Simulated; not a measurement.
```yaml
crystal:
  periodic: [false, false, false]
  atoms:
    - {symbol: Mg, position_ang: [0.797363, 0.303857, 1.521565]}
    - {symbol: Mg, position_ang: [-0.715654, 1.397177, -0.636579]}
    - {symbol: Mg, position_ang: [1.668532, -0.369037, -1.818311]}
    - {symbol: Mg, position_ang: [0.824928, -2.884466, -0.909057]}
    - {symbol: Se, position_ang: [-1.249976, -0.397240, 2.819050]}
    - {symbol: Se, position_ang: [-1.366145, 1.884042, 1.927448]}
    - {symbol: Se, position_ang: [1.973437, 1.612106, -0.296049]}
    - {symbol: Se, position_ang: [-1.113030, -1.157442, -0.040321]}
    - {symbol: Se, position_ang: [-0.819455, -0.388996, -2.567747]}
basis:
  gaussian: {orbitals: def2-TZVP}
magnetization: {spin_polarized: true, initial_magnetization: 2}
hamiltonian: {xc: pbe0, dispersion: d4}
scf: {omitted_lower_state_checks: [starts]}
output: {orbitals: {seedname: orbitals}}
```

```sh
$ dft run in.yaml --threads 4 --pin off --events-out ev --progress --plain --max-ram 6963MiB
```

Does this run fit into the memory that it is given?

No. It has 368 basis functions, and the program plans for 8 GiB where 7 GiB are given.

The PBE0-D4/def2-TZVP single point behind this (9 atoms in its input) lasted 4.2 s of wall time on 4 threads of Intel Xeon at 2.6 GHz. The host was shared with other jobs. The program was a development build.
